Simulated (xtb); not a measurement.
xtb input (GFN2-xTB):

```bash
xtb mol.xyz --gfn 2 --ohess tight --chrg -1 --uhf 1
```
mol.xyz:
```
2

Rb    -1.06422146    -0.79531599    -0.94919071
I      1.09879491     0.73436804     0.92596014
```

Output:

```
-----------------------------------------------------------
     |                   =====================                   |
     |                           x T B                           |
     |                   =====================                   |
     |                         S. Grimme                         |
     |          Mulliken Center for Theoretical Chemistry        |
     |                    University of Bonn                     |
      -----------------------------------------------------------

   xtb is free software: you can redistribute it and/or modify it under
   the terms of the GNU Lesser General Public License as published by
   the Free Software Foundation, either version 3 of the License, or
   (at your option) any later version.

   xtb is distributed in the hope that it will be useful,
   but WITHOUT ANY WARRANTY; without even the implied warranty of
   MERCHANTABILITY or FITNESS FOR A PARTICULAR PURPOSE.  See the
   GNU Lesser General Public License for more details.

   Cite this work as:
   * C. Bannwarth, E. Caldeweyher, S. Ehlert, A. Hansen, P. Pracht,
     J. Seibert, S. Spicher, S. Grimme, WIREs Comput. Mol. Sci., 2020, 11,
     e01493. DOI: 10.1002/wcms.1493

   for GFN2-xTB:
   * C. Bannwarth, S. Ehlert and S. Grimme., J. Chem. Theory Comput., 2019,
     15, 1652-1671. DOI: 10.1021/acs.jctc.8b01176
   for GFN1-xTB:
   * S. Grimme, C. Bannwarth, P. Shushkov, J. Chem. Theory Comput., 2017,
     13, 1989-2009. DOI: 10.1021/acs.jctc.7b00118
   for GFN0-xTB:
   * P. Pracht, E. Caldeweyher, S. Ehlert, S. Grimme, ChemRxiv, 2019, preprint.
     DOI: 10.26434/chemrxiv.8326202.v1
   for GFN-FF:
   * S. Spicher and S. Grimme, Angew. Chem. Int. Ed., 2020, 59, 15665-15673.
     DOI: 10.1002/anie.202004239

   for ALPB and GBSA implicit solvation:
   * S. Ehlert, M. Stahn, S. Spicher, S. Grimme, J. Chem. Theory Comput.,
     2021, 17, 4250-4261. DOI: 10.1021/acs.jctc.1c00471

   for ddCOSMO and CPCM-X implicit solvation:
   * M. Stahn, S. Ehlert, S. Grimme, J. Phys. Chem. A,
     2023, XX, XXXX-XXXX. DOI: 10.1021/acs.jpca.3c04382

   for DFT-D4:
   * E. Caldeweyher, C. Bannwarth and S. Grimme, J. Chem. Phys., 2017,
     147, 034112. DOI: 10.1063/1.4993215
   * E. Caldeweyher, S. Ehlert, A. Hansen, H. Neugebauer, S. Spicher,
     C. Bannwarth and S. Grimme, J. Chem. Phys., 2019, 150, 154122.
     DOI: 10.1063/1.5090222
   * E. Caldeweyher, J.-M. Mewes, S. Ehlert and S. Grimme, Phys. Chem. Chem. Phys.
     2020, 22, 8499-8512. DOI: 10.1039/D0CP00502A

   for sTDA-xTB:
   * S. Grimme and C. Bannwarth, J. Chem. Phys., 2016, 145, 054103.
     DOI: 10.1063/1.4959605

   in the mass-spec context:
   * V. Asgeirsson, C. Bauer and S. Grimme, Chem. Sci., 2017, 8, 4879.
[...]

Wiberg/Mayer (AO) data.
largest (>0.10) Wiberg bond orders for each atom

 ---------------------------------------------------------------------------
     #   Z sym  total        # sym  WBO       # sym  WBO       # sym  WBO
 ---------------------------------------------------------------------------
     1  37 Rb   0.147 --     2 I    0.147
     2  53 I    0.147 --     1 Rb   0.147
 ---------------------------------------------------------------------------

molecular dipole:
                 x           y           z       tot (Debye)
 q only:       -2.454      -1.655      -2.077
   full:       -1.703      -1.124      -1.426       6.326
molecular quadrupole (traceless):
                xx          xy          yy          xz          yz          zz
 q only:       -3.348      -8.508       3.286     -10.608      -7.251       0.062
  q+dip:       -5.136     -13.883       5.104     -17.142     -11.950       0.033
   full:       -5.447     -14.762       5.415     -18.220     -12.712       0.031

           -------------------------------------------------
          |                Geometry Summary                 |
Molecule has the following symmetry elements: (Cinf) (sigma)
It seems to be the Cinfv point group
           -------------------------------------------------

      molecular mass/u    :      212.3721355
   center of mass at/Å    :        0.3118843       0.1778628       0.2437728
  moments of inertia/u·Å² :       -0.3576699E-13   0.1048629E+04   0.1048629E+04
rotational constants/cm⁻¹ :       -0.4713182E+15   0.1607587E-01   0.1607587E-01

           -------------------------------------------------
          |               Frequency Printout                |
           -------------------------------------------------
 vibrational frequencies (cm⁻¹)
eigval :        0.00     0.00     0.00     0.00     0.00    42.60
 reduced masses (amu)
   1:110.23   2:110.23   3:110.23   4:102.14   5:102.14   6:102.14
 IR intensities (km·mol⁻¹)
   1:  4.59   2:  4.59   3:  4.59   4:  0.73   5:  0.73   6: 10.42
 Raman intensities (Ä⁴*amu⁻¹)
   1:  0.00   2:  0.00   3:  0.00   4:  0.00   5:  0.00   6:  0.00
 output can be read by thermo (or use thermo option).
 writing <g98.out> molden fake output.
 recommended (thermochemical) frequency scaling factor: 1.0
           -------------------------------------------------
          |             Thermodynamic Functions             |
           -------------------------------------------------

cin symmetry found (for desy threshold:  0.10E+00) used in thermo

          ...................................................
          :                      SETUP                      :
          :.................................................:
          :  # frequencies                           1      :
          :  # imaginary freq.                       0      :
          :  linear?                              true      :
          :  only rotor calc.                    false      :
          :  symmetry                              cin      :
          :  rotational number                       1      :
          :  scaling factor                  1.0000000      :
          :  rotor cutoff                   50.0000000 cm⁻¹ :
          :  imag. cutoff                  -20.0000000 cm⁻¹ :
          :.................................................:

    mode    ω/cm⁻¹     T·S(HO)/kcal·mol⁻¹    T·S(FR)/kcal·mol⁻¹   T·S(vib)
   ------------------------------------------------------------------------
       1     42.60    -1.53084 ( 34.50%)    -1.10385 ( 65.50%)    -1.25118
   ------------------------------------------------------------------------

   temp. (K)  partition function   enthalpy   heat capacity  entropy
                                   cal/mol     cal/K/mol   cal/K/mol   J/K/mol
 298.15  VIB   5.38                  533.688      1.334      4.197
         ROT  0.129E+05              592.502      1.987     20.795
         INT  0.694E+05             1126.190      3.321     24.992
         TR   0.299E+28             1481.254      4.968     41.944
         TOT                        2607.4435     8.2895    66.9358   280.0592

       T/K    H(0)-H(T)+PV         H(T)/Eh          T*S/Eh         G(T)/Eh
   ------------------------------------------------------------------------
    298.15    0.415523E-02    0.425227E-02    0.318033E-01   -0.275511E-01
   ------------------------------------------------------------------------

         :::::::::::::::::::::::::::::::::::::::::::::::::::::
         ::                  THERMODYNAMIC                  ::
         :::::::::::::::::::::::::::::::::::::::::::::::::::::
         :: total free energy          -4.259618647929 Eh   ::
         ::.................................................::
         :: total energy               -4.232067578135 Eh   ::
         :: zero point energy           0.000097045079 Eh   ::
         :: G(RRHO) w/o ZPVE           -0.027648114873 Eh   ::
         :: G(RRHO) contrib.           -0.027551069794 Eh   ::
         :::::::::::::::::::::::::::::::::::::::::::::::::::::

optimized geometry written to: xtbopt.xyz

           -------------------------------------------------
          | TOTAL ENERGY               -4.232067578135 Eh   |
          | TOTAL ENTHALPY             -4.227815307280 Eh   |
Note: The following floating-point exceptions are signalling: IEEE_UNDERFLOW_FLAG IEEE_DENORMAL
normal termination of xtb
          | TOTAL FREE ENERGY          -4.259618647929 Eh   |
          | GRADIENT NORM               0.000001520257 Eh/α |
          | HOMO-LUMO GAP               2.818691251802 eV   |
           -------------------------------------------------

------------------------------------------------------------------------
------------------------------------------------------------------------
 total:
 SCF:
 ANC optimizer:
 analytical hessian:
```
